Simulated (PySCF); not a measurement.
HFSi, charge +2, singlet, geometry from GFN2-xTB of the parent state (a state made from the parent by changing its charge); R2SCAN/6-31G** (PySCF).

The PySCF input:
```python
from pyscf import gto, scf, dft

mol = gto.M(
    atom='''
Si   -0.24845443   -0.32714290    0.45770159
H    -0.88585188   -1.16646728   -0.57945722
F     0.48491266    0.63849643   -0.64759612
''',
    basis='6-31g**',
    charge=2,
    verbose=3,
)

mf = dft.RKS(mol)
mf.xc = 'r2scan'
mf.kernel()
mf.analyze()
```

What the program printed (banner, timings and long lists left out):

```
converged SCF energy = -388.774782285609
**** MO energy ****
MO #1   energy= -66.6495078637087  occ= 2
MO #2   energy= -25.1225075783722  occ= 2
MO #3   energy= -6.00129194188536  occ= 2
MO #4   energy= -4.34688171968331  occ= 2
MO #5   energy= -4.34429965309862  occ= 2
MO #6   energy= -4.33871486426734  occ= 2
MO #7   energy= -1.73291784158852  occ= 2
MO #8   energy= -1.11339490431599  occ= 2
MO #9   energy= -1.00478625219183  occ= 2
MO #10  energy= -0.96780704119372  occ= 2
MO #11  energy= -0.960488545123519 occ= 2
MO #12  energy= -0.840831331826105 occ= 0
MO #13  energy= -0.699561660627267 occ= 0
MO #14  energy= -0.577770918567554 occ= 0
MO #15  energy= -0.452609868104059 occ= 0
MO #16  energy= -0.259936253531384 occ= 0
MO #17  energy= -0.199852518630907 occ= 0
MO #18  energy= -0.174325191674751 occ= 0
MO #19  energy= -0.144389060123967 occ= 0
 ** Mulliken atomic charges  **
charge of    0Si =      1.81677
charge of    1H =      0.27965
charge of    2F =     -0.09642

WARN: System has nonzero charge 2; the dipole moment is origin-dependent.
Location of origin: [0. 0. 0.]

Dipole moment(X, Y, Z, Debye): -2.97617, -3.91884,  4.12956
```
